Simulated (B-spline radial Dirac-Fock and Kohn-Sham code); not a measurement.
Cm⁵⁺: non-radiative channels of the 3p1/2 vacancy

System: curium as Cm⁵⁺, configuration 1s2 2s2 2p6 3s2 3p6 3d10 4s2 4p6 4d10 4f14 5s2 5p6 5d10 5f5 6s2 6p6.

Input of the calculation (task.json; shells as n, l, electrons):

```json
{"items": [{
  "Z": 96,
  "q": 5,
  "cfg": [[1, 0, 2], [2, 0, 2], [2, 1, 6], [3, 0, 2], [3, 1, 6], [3, 2, 10], [4, 0, 2], [4, 1, 6], [4, 2, 10], [4, 3, 14], [5, 0, 2], [5, 1, 6], [5, 2, 10], [5, 3, 5], [6, 0, 2], [6, 1, 6]],
  "A": 247,
  "rrms": 5.8153,
  "do": ["binding", "quiet", "decay"],
  "holes": ["K", "L1", "L2", "L3", "M1", "M2", "M3", "M4", "M5", "N1", "N2", "N3", "N4", "N5", "N6", "N7"]
}]}
```

Command: `python xray_run.py task.json out`

These are calculated numbers from a radial atomic solver; the model is a relativistic independent-particle model: LDA orbitals of the hole state, radiative multipoles to third order, Auger rates from the Coulomb interaction with a continuum orbital, Dirac-Fock energies. Kinetic energies are configuration averages from the vacuum level; the two-hole energies are estimated from single-hole states.

```tsv
transition	kinetic energy (eV)	width (meV)	share (%)
M2-M4N2	80.49	847	5.6
M2-M3N5	105.3	304	2.0
M2-M5N2	294.8	948	6.2
M2-M4N3	380.9	508	3.3
M2-M3N6	485.5	477	3.1
M2-M3N7	501.1	378	2.5
M2-M4N4	670.5	276	1.8
M2-M4N5	723.5	481	3.2
M2-M4N6	1107.4	2690	17.6
M2-M4N7	1119.8	4250	27.9
M2-M4O1	1226.9	210	1.4
M2-M4O2	1303.0	174	1.1
M2-N2N4	3401.8	161	1.1
M2-N2N5	3450.0	249	1.6
M2-N2N7	3845.0	169	1.1
M2-N6N7	4866.6	177	1.2
```

Coster-Kronig rates are the weakest part of this model and often come out 1.5 to 2.5 times too large. The listed channels hold 81 % of the non-radiative rate. Summed by principal shells, of 15.3 eV in all: MMN 77.5 %, MMO 9.2 %, MNN 9.0 %, MNO 2.6 %, MMP 1.1 %, MNP 0.3 %.
